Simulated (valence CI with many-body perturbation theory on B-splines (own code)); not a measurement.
# Sensitivity of CI+MBPT for Se2+

Method: relativistic CI+MBPT: four valence electrons over a frozen Dirac-Fock core [Ar] 3d10, a basis of 6 s, 6 p, 5 d, 3 f, 1 g functions for each j, with the one-electron correlation potential Σ1, the two-electron term Σ2, the three-electron term Σ3, Breit, model QED; selected CI, second order for the rest, scaled by the run's own slope (own B-spline code, finite nucleus).

Against 12 measured levels this calculation errs by 193 cm⁻¹ on average and by 346 at most. These come from a selection out of Moore, Atomic Energy Levels, vol. II, NSRDS-NBS 35 (1971 reprint of NBS Circular 467, 1952), an old analysis. Levels without a partner in it may be off by more.

The reference run has the lowest level 4s2 4p2 3P_0 and an ionisation energy of 31.6452 eV. Its largest variational space holds 10756 state functions.

Names give the largest LS component (configuration and term), which can be under half, so a name can repeat, a term be missing and a line seem to break the LS rules; names also repeat where a configuration has a term twice.

Changed runs:
A. shift of the energy in Σ1 (hartree) 0 → 0.2
B. logarithmic knot step 0.27 → 0.4
C. size limit of the variational space 10000 → 1500; second order for the rest on → off; averaging of valence orbitals over low configurations on → off
D. correlating orbitals by l 3 3 3 2 1 → 2 2 1 1 0; natural orbitals for correlation on → off (bad on purpose)

Excitation energies of the reference run in cm⁻¹, and shifts in cm⁻¹:

```tsv
Level	Reference	A	B	C	D
4s2 4p2 3P_1	1730	+2.0	-0.3	+822	-44
4s2 4p2 3P_2	3922	+3.9	-0.3	+888	+8.6
4s2 4p2 1D_2	13107	+9.1	-0.7	+1011	+1866
4s2 4p2 1S_0	28259	+16	-0.8	+7.8	+2091
4s 4p3 5S°_2	68033	+22	-15	+473	-3111
4s 4p3 3D°_1	92281	+57	-16	+1122	+233
4s 4p3 3D°_2	92398	+57	-16	+1433	+254
4s 4p3 3D°_3	92961	+57	-16	+1573	+279
4s 4p3 3P°_0	106219	+65	-16	+366	+786
4s 4p3 3P°_2	106242	+70	-15	+1762	+722
4s 4p3 3P°_1	106327	+65	-15	+1331	+768
4s2 4p 4d 1D°_2	112219	+129	-16	+2272	+711
Ionisation energy (eV)	31.6452	+0.0188	-0.0017	-0.0174	-0.1423
```

Cost: 5 timed runs behind this took 37 to 57 s of wall time each (median 48 s), on one thread of Intel Xeon Platinum 8259CL (Skylake/Cascade Lake). The hosts were shared, so the times are rough.
